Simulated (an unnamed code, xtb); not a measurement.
Final energies of C2H11NSi2 (drawn as C[SiH2][SiH2]CN), multiplicity 1 in kcal/mol relative to the start "torsions set: C1-Si2-Si3-C4 = 0 deg, Si2-Si3-C4-N5 = -120 deg, H6-C1-Si2-Si3 = 60 deg", each level at its own relaxed geometry (xtb for GFN2-xTB, else the unnamed code in def2-TZVP; the unnamed code runs restricted). Saddle points were followed down their imaginary modes. A star marks a level that ends at another structure (bonds, symmetry or shape) than PBE0. These are local relaxations, not a global search.

The structure taken as zero, at PBE0/def2-TZVP:

```xyz
16

C     -1.2007    -0.9108     1.7295
Si     0.3258    -1.4920     0.8033
Si     1.4556     0.3006    -0.2037
C      0.2022     1.5064    -0.9527
N     -0.7587     0.7856    -1.7820
H     -1.8851    -0.4149     1.0378
H     -1.7223    -1.7555     2.1850
H     -0.9379    -0.2069     2.5222
H     -0.0572    -2.4788    -0.2457
H      1.2570    -2.1932     1.7361
H      2.3113     1.0417     0.7686
H      2.3537    -0.2072    -1.2846
H     -0.3350     1.9618    -0.1134
H      0.7304     2.3270    -1.4626
H     -1.4423     1.4151    -2.1843
H     -0.2967     0.3210    -2.5535
```
Charge 0, spin multiplicity 1.

Some of these ends are very flat (a mode under 20 cm⁻¹), so their symmetry is not resolved and earns no star.

```
start                                                                                                                                                                 ends at PBE0 as  GFN2-xTB  PBE  PBE0
---------------------------------------------------------------------------------------  --------------------------------------------------------------------------------------------  --------  ---  ----
flat 2D drawing with 0.05 A of noise                                                     same bonds (C1); against the zero: another conformation, C–Si–Si–C torsions 168° against 41°      1.2*  0.3   0.4
torsions set: C1-Si2-Si3-C4 = 120 deg, Si2-Si3-C4-N5 = 120 deg, H6-C1-Si2-Si3 = -60 deg  same bonds (C1); against the zero: another conformation, N–C–Si–Si torsions 176° against 50°      0.6*  0.6   0.7
torsions set: C1-Si2-Si3-C4 = 0 deg, Si2-Si3-C4-N5 = -120 deg, H6-C1-Si2-Si3 = 60 deg                                                                                 same bonds (C1)       0.0  0.0   0.0
torsions set: C1-Si2-Si3-C4 = 0 deg, Si2-Si3-C4-N5 = 120 deg, H6-C1-Si2-Si3 = 0 deg       same bonds (C1); against the zero: another conformation, C–Si–Si–C torsions 69° against 41°       1.1  0.8   0.8
```

* flat 2D drawing with 0.05 A of noise, GFN2-xTB: same bonds (C1); against PBE0: another conformation, N–C–Si–Si torsions 175° against 58°.
* torsions set: C1-Si2-Si3-C4 = 120 deg, Si2-Si3-C4-N5 = 120 deg, H6-C1-Si2-Si3 = -60 deg, GFN2-xTB: same bonds (C1); against PBE0: another conformation, N–C–Si–Si torsions 58° against 176°.

torsions set: C1-Si2-Si3-C4 = 0 deg, Si2-Si3-C4-N5 = 120 deg, H6-C1-Si2-Si3 = 0 deg at PBE0: On the way the run lingered on a plateau 4.81 kcal/mol above its end.
